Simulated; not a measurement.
Consider the ligand exchange at the Si–O bond: `C[Si](O)(F)Cl` + NH₃ → `C[Si](N)(F)Cl` + H₂O.

Isolated molecules relaxed with PBE0-D4/def2-TZVP; ΔE leaves out vibrations. CCSD(T)/CBS is the MP2 limit (def2-TZVPP, def2-QZVPP) plus CCSD(T) − MP2 in def2-TZVPP, frozen cores. This one scheme is used for every species. Functionals use def2-TZVPP. One conformer a species, not always the lowest.

| level | ΔE (eV) |
| --- | --- |
| BLYP | 0.54 |
| MP2/def2-SVP | 0.49 |

(1) What does CCSD(T)/CBS give? (Best estimate.)

Largest T1 diagnostic among the species: 0.010.

## Answers

(1) The program gave: +0.47 eV. The listed levels differ from it by 0.07, 0.02 eV.

The D4 term adds −0.03 eV with B3LYP and −0.02 eV with PBE0; it sums over pairs of atoms, weighted by their polarisabilities, and B3LYP, whose exchange is more repulsive, gets the larger term. In def2-TZVPP, CCSD(T) changes the Hartree–Fock value by −0.06 eV (the triples alone add −0.00 eV) and MP2 changes it by −0.07 eV. Leaving LDA and LC-ωPBE aside and taking each functional with its dispersion term where it has one, the values, not all of them listed here, spread over 0.10 eV, from revPBE-D4 to B97M-V.

B3LYP here is the variant with VWN-RPA as its local correlation; programs differ in this.

CCSD(T)/CBS has its own doubt, a few kJ/mol and more with outer-core shells, so smaller differences from it don't rank the levels.

Wall times of runs on species here (3 to 10 atoms): LC-wPBE/def2-TZVPP single point, 0.75 s on 2 threads; PBE0-D4/def2-TZVP vibrational analysis (4 runs), 0.8 s to 3.4 min each on 2 to 4 threads. The processor was AMD EPYC 7R13 (where recorded). Some hosts were shared with other jobs. The program was a development build.
